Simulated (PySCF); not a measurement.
Series CXY, Y = chloro, computed as singlets and as triplets. Gas-phase values, no solvent. One relaxed conformer stands for each flexible species; it need not be the lowest. Strings in code marks are SMILES.

Calculation: PBE-D3(BJ)/def2-TZVP // PBE0-D3(BJ)/def2-TZVP (PySCF 2.14.0). 

| species | dipole moment (D) | highest occupied spin orbital (eV) |
|---|---|---|
| X = chloro, multiplicity 3 (`Cl[C]Cl` (excited triplet)) | 0.49 | -4.63 |
| X = silyl, multiplicity 3 (`[SiH3][C]Cl` (lower triplet)) | [?] | -5.10 |
| X = boryl, multiplicity 1 (`B[C]Cl` (lower singlet)) | [?] | – |
| X = boryl, multiplicity 3 (`[C](B)Cl` (excited triplet)) | – | -5.62 |
| X = ethynyl, multiplicity 3 (`C#C[C]Cl` (triplet; the order of the spin states depends on the level)) | 0.68 | -4.96 |
| X = vinyl, multiplicity 3 (`[C](Cl)C=C` (triplet; the order of the spin states depends on the level; C–C–C–Cl torsion 0°)) | – | -4.74 |
| X = H, multiplicity 3 (`[CH]Cl` (triplet; the order of the spin states depends on the level)) | 0.76 | -4.93 |

Task: Complete the blanks.

Result: 
- X = silyl, multiplicity 3 (`[SiH3][C]Cl` (lower triplet)), dipole moment (D): 0.48
- X = boryl, multiplicity 1 (`B[C]Cl` (lower singlet)), dipole moment (D): 1.79
